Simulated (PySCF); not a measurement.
**Steps of a relaxation of [Ac(H2O)]3+**

[Ac(H2O)]3+ (singlet). PySCF 2.14.0, RKS r2SCAN, Ac Stuttgart RSC 1997 with ECP60, O def2-SVP, H def2-SVP; non-relativistic Hamiltonian with scalar-relativistic core potentials where named; density fitting; no spin-orbit coupling. Origin of the start: template. Columns: position (Å) and force (eV/Å). Energies are counted from the last step; some of the 6 steps are shown. Forces carry noise of the integration grid, about 0.01 to 0.03 eV/Å.

Run from Python with OMP_NUM_THREADS=2. Where DIIS fails, smearing, a level shift and second-order steps follow.
It took 26 s on 2 threads of AMD EPYC 9R45 96-Core Processor (Zen 5), with other jobs on the host, from the converged density of the start.

```xyz
4
step 0  E = 0.169 eV
Ac    0.0000    0.0000   -0.1967     0.00    0.00    1.23
O     0.0000    0.0000    2.4133     0.00    0.00   -2.55
H     0.7700    0.0000    3.0033     0.68    0.00    0.66
H    -0.7700    0.0000    3.0033    -0.68    0.00    0.66
```

```xyz
4
step 2  E = 0.011 eV
Ac    0.0000    0.0000   -0.0941     0.00    0.00    0.28
O     0.0000    0.0000    2.3408     0.00    0.00    0.55
H     0.7733    0.0000    2.9883    -0.28    0.00   -0.41
H    -0.7733    0.0000    2.9883     0.28    0.00   -0.41
```

```xyz
4
step 3  E = 0.003 eV
Ac    0.0000    0.0000   -0.0740     0.00    0.00    0.05
O     0.0000    0.0000    2.3390     0.00    0.00    0.41
H     0.7727    0.0000    2.9791    -0.14    0.00   -0.23
H    -0.7727    0.0000    2.9791     0.14    0.00   -0.23
```

Where does the relaxation end?

It converges at step 5 in C2v:
```xyz
4
step 5  E = 0
Ac    0.0000    0.0000   -0.0668
O     0.0000    0.0000    2.3445
H     0.7737    0.0000    2.9728
H    -0.7737    0.0000    2.9728
```

How did the contacts change?


```csv
contact,start (Å),end (Å)
Ac1–O2 (H2O),2.610,2.411
```


No frequency check is given that shows the relaxed geometry to be a minimum.
